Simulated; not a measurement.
The numbers below are computed, except where a source is named.
Q: Fm LV, configuration [Kr] 4d10. Level of theory: scalar-relativistic Kohn-Sham, SCAN, spin-polarised, spherical densities, finite nucleus; meta-GGA in the generalised Kohn-Sham scheme; Fermi nuclear charge, rms radius 5.89 fm (estimated from 0.836 A^(1/3) + 0.57 fm) (a radial shooting solver on a logarithmic mesh with Libxc functionals). Some entries of the table are withheld. Estimate them.

orbital  occ.  eigenvalue (hartree)  <1/r> (bohr^-1)  <r> (bohr)
1s          2             -5345.981            143.8     0.01200
2s          2             -1116.504              (1)         (2)
2p          6             -917.2279              (3)     0.04810
3s          2             -363.7440            12.51      0.1292
3p          6             -308.9163            10.57      0.1350
3d         10             -267.9575            9.676      0.1232
4s          2             -160.9894            5.830         (4)
4p          6             -141.5106              (5)      0.2816
4d         10             -125.2324            4.712      0.2820

A: 
(1) 2s <1/r> (bohr^-1): 33.98
(2) 2s <r> (bohr): 0.05029
(3) 2p <1/r> (bohr^-1): 26.92
(4) 4s <r> (bohr): 0.2642
(5) 4p <1/r> (bohr^-1): 5.112

Run time: the run behind this took 0.19 s of wall time on one thread (processor not recorded).
